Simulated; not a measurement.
Reactions of `FC(F)(F)CC(F)(F)F`.

Isolated molecules relaxed with PBE0-D4/def2-TZVP; ΔE leaves out vibrations. CBS: MP2 limit from def2 TZ/QZ plus the TZ coupled-cluster correction, frozen cores. This one scheme is used for every species, atoms too. Open shells (•) are unrestricted, without spin–orbit coupling. Spin–orbit coupling would lower the free atoms: a little for C, F. Elements past krypton have def2 core potentials. Bonds to Sn are less sure, by a few kJ/mol each and by 10 to 20 or more in all where they break to atoms, as the def2 sets lack core-valence functions. One conformer a species, not always the lowest.

Order these by ΔE at CCSD(T)/CBS, lowest first. (Best estimate.)
A. `FC(F)(F)CC(F)(F)F` → `FC(F)(F)C(F)(F)F` + `[CH2]` (triplet)
B. `FC(F)(F)CC(F)(F)F` → `F[C](F)F`• + `[CH2]C(F)(F)F`•
C. `FC(F)(F)CC(F)(F)F` + `[OH][SnH]([F])[F]` → `[F][SnH]([F])[O]C(F)(F)F` + `CC(F)(F)F`
D. `FC(F)(F)CC(F)(F)F` + `C=CCS` → `C=CCSC(F)(F)F` + `CC(F)(F)F`
E. `FC(F)(F)CC(F)(F)F` + `C[O][SnH]([CH3])[OH]` → `C[O][SnH]([CH3])[O]CC(F)(F)F` + `FC(F)F`
F. `FC(F)(F)CC(F)(F)F` → 3 C• + 6 F• + 2 H•
G. `FC(F)(F)CC(F)(F)F` + `OBCl` → `FC(F)(F)COBCl` + `FC(F)F`
H. `FC(F)(F)CC(F)(F)F` → `FCC(F)(F)F` + `F[C]F`

C (-0.16 eV), D (+0.04 eV), E (+0.44 eV), G (+0.68 eV), H (+3.25 eV), B (+4.49 eV), A (+4.95 eV), F (+47.43 eV).

Largest T1 diagnostic: 0.017, for `F[C]F`.

Wall-clock times of runs on species here: PBE0-D4/def2-TZVP vibrational analysis (12 runs), 1.9 s to 2.5 min each. They ran on 2 to 4 threads of AMD EPYC 7R13 or Arm Neoverse V2 (where recorded), plus one NVIDIA H100 GPU for 2 of the runs. Some shared hosts and GPUs; development build.
